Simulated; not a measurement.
# Cost against result

Saddle point of C2H7AlBrF, singlet (C₂H₆AlF ([CH3][Al]([CH3])[F]) + HBr → CH₃AlBrF ([CH3][Al]([F])[Br]) + CH₄; bonds formed: C2–H5; dative contacts that become bonds: Al1–Br6; bonds broken: Al1–C2, H5–Br6), PBE0-D4/def2-TZVP structure:

```xyz
12
angstrom
Al -0.3969 0.5046 0.2212
C 1.4577 -0.1036 0.7125
C -1.0622 0.2094 -1.5735
F -0.8835 1.8146 1.1102
H 0.1402 -1.0058 1.4224
Br -1.2740 -1.5462 1.7029
H 1.8537 -0.8716 0.0446
H 1.8044 -0.3097 1.7300
H 1.9574 0.8435 0.4536
H -2.1439 0.3618 -1.6201
H -0.6039 0.9069 -2.2815
H -0.8490 -0.8040 -1.9224
```

Barriers are electronic and count from the start structure reached by relaxing down the imaginary mode.

Computed with an electronic-structure code (basis: as named in each row); correlated methods freeze the cores. Filled d shells of the heavier atoms are correlated. The def2 sets are not built for correlating such inner shells, so the correlated values are less sure here. B3LYP uses VWN-RPA correlation. Extrapolation: Hartree–Fock as exp(−7.88 √X), correlation as X^−2.97.

Times are rough, for one single point on 8 threads of a shared host (Arm Neoverse V1).

The estimate by CCSD(T) at an estimated basis limit (MP2 extrapolated from triple and quadruple zeta, plus CCSD(T) − MP2 in triple zeta) is 9.56 kcal/mol.

```csv
method,basis,time (s),barrier (kcal/mol),method less estimate
HF,STO-3G,under 1,27.04,17.48
PBE-D4,STO-3G,under 1,8.02,-1.54
SPW92,def2-SVP,under 1,0.75,-8.81
PBE-D4,def2-SVP,under 1,4.24,-5.32
B3LYP-D4,6-31G,under 1,11.62,2.06
PBE0-D4,def2-SVP,1,6.87,-2.69
SPW92,def2-TZVPP,1,1.05,-8.51
PBE-D4,def2-TZVPP,2,4.16,-5.40
BLYP-D4,def2-TZVPP,2,6.79,-2.77
B3LYP-D4,def2-TZVPP,3,8.28,-1.28
BHLYP-D4,def2-TZVPP,3,10.93,1.37
PBE0-D4,def2-TZVPP,3,6.19,-3.37
CAM-B3LYP-D4,def2-TZVPP,3,9.68,0.12
wB97M-V,def2-SVP,4,10.00,0.44
r2SCAN-D4,def2-TZVPP,4,4.99,-4.57
r2SCAN0-D4,def2-TZVPP,4,6.67,-2.89
RPA on PBE,def2-TZVPP,4,10.37,0.81
B2PLYP,def2-TZVPP,5,9.10,-0.46
PBE-QIDH,def2-TZVPP,5,7.89,-1.67
wB97X-V,def2-TZVPP,6,9.88,0.32
wB97M-V,def2-TZVPP,8,9.66,0.10
B97M-V,def2-TZVPP,8,8.82,-0.74
CCSD(T),def2-SVP,8,12.54,2.97
MP2,def2-QZVPP,20,8.15,-1.41
CCSD(T),def2-TZVPP,250,9.79,0.23
```

All methods are single points on the PBE0-D4 structures.

No T1 diagnostic of these runs exceeds 0.010.

Labels in which every atom is bracketed show which atoms are joined, not bond orders.
